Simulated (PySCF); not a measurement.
A species of formula C9H10 has this rotational fingerprint, computed with PySCF, PBE0-D3(BJ)/def2-SVP geometry optimisation, gas phase:

| Item | Value |
| --- | --- |
| Rotational constants | A = 4330, B = 918.8, C = 890.2 MHz |
| Dipole components | \|μa\| = 0.24 D, \|μb\| = 0.00 D, \|μc\| = 0.02 D |
| Inertial defect | -99.00 u·Å² |
| κ | -0.98 |

**Question.** Which structure is it? (One computed conformer of each.)
A. `[CH:1]#[C:2]/[CH:3]=[CH:4]\[C:5]([CH:6]=[CH2:7])=[CH:8]/[CH3:9]` with C3–C4–C5–C6 11°, C4–C5–C6–C7 -140°
B. `[CH2:1]=[CH:2][C:3]1=[CH:4][CH:5]=[CH:6][CH2:7][CH:8]=[CH:9]1` with C1–C2–C3–C4 -174°, C3–C4–C5–C6 -32°, C5–C6–C7–C8 67°, C6–C7–C8–C9 -68°, C2–C3–C9–C8 -152°
C. `CC#C[C@@]12[C@H]3C[C@@H]1[C@@H]2C3`
D. `[CH2:1]=[C:2]([CH3:3])/[CH:4]=[CH:5]/[C:6]1=[CH:7][C:8]1=[CH2:9]` with C1–C2–C4–C5 180°, C4–C5–C6–C7 180°
E. `[CH:1]#[C:2][C:3]#[C:4][C@@H:5]([CH:6]=[CH2:7])[CH2:8][CH3:9]` with C4–C5–C6–C7 -119°, C4–C5–C8–C9 173°

**Answer.** C. It is CC#C[C@@]12[C@H]3C[C@@H]1[C@@H]2C3, a near-prolate asymmetric top. The candidates at the same level (rigid rotor, commonest isotopes):

| SMILES | A (MHz) | B (MHz) | C (MHz) | μa (D) | μb (D) | μc (D) | Δ (u·Å²) | point group | rotor |
| --- | --- | --- | --- | --- | --- | --- | --- | --- | --- |
| C#CC#C[C@@H](C=C)CC | 3091 | 713.5 | 599.1 | 1.21 | 0.20 | 0.04 | -28.24 | C1 | near-prolate asymmetric top |
| C=CC1=CC=CCC=C1 | 3388 | 1244 | 968.0 | 0.53 | 0.14 | 0.04 | -33.18 | C1 | asymmetric top |
| C=C(C)/C=C/C1=CC1=C | 3931 | 751.0 | 633.0 | 2.13 | 1.60 | 0.00 | -3.16 | Cs | near-prolate asymmetric top |
| CC#C[C@@]12[C@H]3C[C@@H]1[C@@H]2C3 | 4330 | 918.8 | 890.2 | 0.24 | 0.00 | 0.02 | -99.00 | – | near-prolate asymmetric top |
| C#C/C=C\C(C=C)=C/C | 2556 | 1087 | 781.3 | 1.17 | 0.20 | 0.05 | -15.77 | C1 | asymmetric top |

`C#CC#C[C@@H](C=C)CC` has C 33 % too low; `C#C/C=C\C(C=C)=C/C` has A 41 % too low; `C=C(C)/C=C/C1=CC1=C` has C 29 % too low; `C=CC1=CC=CCC=C1` has B 35 % too high. No structure here is proved a minimum.

Timing: 5 timed runs behind this (PBE0-D3(BJ)/def2-SVP geometry optimisation; inputs of 19 atoms) needed 99 s to 7 min of wall time each (median 2.6 min), on one thread of Arm Neoverse V1 (where recorded). Some hosts were shared, so the times are rough.
